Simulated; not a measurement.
A nudged elastic band was laid between two geometries of CH₅BN₂O (10 atoms, charge 0, multiplicity 1).

Level of theory: RKS PBE0-D4/6-31G*.

```
movable images  : 7
climbing image  : yes
spring          : 5.0 eV/Å²
optimiser       : quadratic models (default)
start path      : IDPP
force threshold : 0.05 eV/Å
iteration limit : 60
end points      : relaxed
```

Initial state:

```xyz
10
Properties=species:S:1:pos:R:3
N -0.117 1.076 1.542
B -0.504 0.201 0.518
N 0.452 -0.209 -0.488
C 0.198 -1.063 -1.537
O -0.859 -1.598 -1.773
H 0.806 1.467 1.656
H -0.768 1.373 2.250
H -1.621 -0.210 0.469
H 1.404 0.135 -0.460
H 1.093 -1.222 -2.174
```

Final state:

```xyz
10
Properties=species:S:1:pos:R:3
N -0.117 1.076 1.542
B -0.504 0.200 0.520
N 0.452 -0.209 -0.488
C 0.197 -1.062 -1.537
O -0.860 -1.597 -1.775
H -0.767 1.372 2.251
H 0.805 1.470 1.654
H -1.619 -0.214 0.472
H 1.403 0.135 -0.461
H 1.092 -1.221 -2.174
```

Task: Which bonds break or form, and what moves?

Result: No bond is made or broken. The dihedral H7–N1–B2–N3 goes from 180 to 0°. The two ends are copies of one structure, up to a mirror image or an exchange of like atoms.

Task: Give the energies along the band, and the barrier.

Result: The run converged. The highest image is number 4 of 0 to 8, 0.80 eV above the ends, which have the same energy within 2 meV. A vibrational analysis at the climbing image gives one clearly imaginary mode, 474i cm⁻¹: a first-order saddle point.

```
image  path coordinate (Å)  energy (eV)  dihedral H7–N1–B2–N3 (°)
    0                 0.00         0.00                       180
    1                 0.48         0.05                       171
    2                 0.97         0.33                       160
    3                 1.45         0.67                       146
    4                 1.94         0.80                       124
    5                 2.42         0.67                        94
    6                 2.91         0.33                        58
    7                 3.40         0.05                        18
    8                 3.88         0.00                         0
```

Task: What is the geometry of the highest image?

Result: 
```xyz
10
Properties=species:S:1:pos:R:3
N 0.266 1.039 1.571
B -0.311 0.062 0.633
N 0.352 -0.054 -0.621
C 0.026 -0.881 -1.685
O -0.893 -1.660 -1.708
H 0.494 0.571 2.448
H -0.454 1.710 1.841
H -1.272 -0.625 0.832
H 1.160 0.543 -0.764
H 0.715 -0.755 -2.544
```

Task: What are the harmonic wavenumbers there?

Result: 474i, 155, 207, 227, 399, 700, 767, 769, 825, 1046, 1053, 1064, 1079, 1202, 1275, 1459, 1522, 1644, 1881, 2661, 2990, 3495, 3566, 3596 cm⁻¹.

Run time: 2.3 min on 1 thread of Intel(R) Xeon(R) 6975P-C (Granite Rapids), on a shared host, peak memory 0.2 GiB.
